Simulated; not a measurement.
Pt69+, 9 electrons, occupied as [He] 2s2 2p5 (the NIST ground configuration). All-electron calculation, scalar-relativistic Kohn-Sham, PBE, spin-polarised, spherical densities, finite nucleus; open shells are filled with parallel spins first (spin-orbit coupling, left out, can overturn this in heavy ions); Fermi nuclear charge, rms radius 5.427 fm. Program: a radial shooting solver on a logarithmic mesh with Libxc functionals.

Normalised radial functions P(r) = r R(r), r in bohr:

```
   r/bohr * 2s up (the largest magnitude, 3.93, reaches the edge; | marks zero)
 0.001362                             |      *
  0.00165                             |       *
 0.001983                             |       *
 0.002403                             |         *
 0.002888                             |          *
   0.0035                             |           *
  0.00424                             |            *
 0.005097                             |             *
 0.006176                             |             *
 0.007423                             |              *
 0.008995                             |             *
  0.01081                             |            *
   0.0131                             |          *
  0.01575                             |       *
  0.01908                             |  *
  0.02312                           * |
  0.02779                     *       |
  0.03367              *              |
  0.04047        *                    |
  0.04904    *                        |
  0.05895  *                          |
  0.07142   *                         |
  0.08585       *                     |
    0.104             *               |
    0.126                   *         |
   0.1515                       *     |
   0.1836                           * |
   0.2207                            *|
```

2s up: eigenvalue -20035 eV, 1 radial node at r = 0.0216 bohr, <r> = 0.0709 bohr, 90 % of the charge inside 0.110 bohr.

Run time: the calculation behind this needed 0.08 s (wall time) on one thread (processor not recorded).
